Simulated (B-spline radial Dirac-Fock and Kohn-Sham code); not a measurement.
## What relativity does to the binding energies of Bk⁴¹⁺

System: berkelium as Bk⁴¹⁺ in the configuration [Kr] 4d10 4f10.

Both columns are ΔSCF binding energies of the configuration average from a radial finite-basis atomic code: non-relativistic Hartree-Fock with a point nucleus, and Dirac-Fock with a finite nucleus and the Coulomb interaction alone, averaged over the two j levels with weights 2j+1.

```tsv
shell	Hartree-Fock (eV)	Dirac-Fock (eV)	shift (eV)	shift (%)
1s	114343.5	134059.5	+19716.01	+17.24
2s	21475.1	26995.2	+5520.14	+25.70
2p	20839.1	22772.1	+1933.00	+9.28
3s	6683.0	8145.5	+1462.53	+21.88
3p	6371.5	6952.1	+580.61	+9.11
3d	5798.4	5794.3	-4.11	-0.07
4s	2773.7	3222.7	+449.01	+16.19
4p	2625.1	2809.4	+184.34	+7.02
4d	2351.1	2364.1	+13.00	+0.55
4f	1988.2	1961.1	-27.15	-1.37
```

Relativity binds 1s, 2s, 2p, 3s, 3p, 4s, 4p, 4d more strongly, among those listed most of all 2s in relative terms, and 3d, 4f more weakly, because the contracted s and p shells screen the nucleus better.

Values without a named source are computed, but for edge energies of neutral atoms, which are taken from tables.
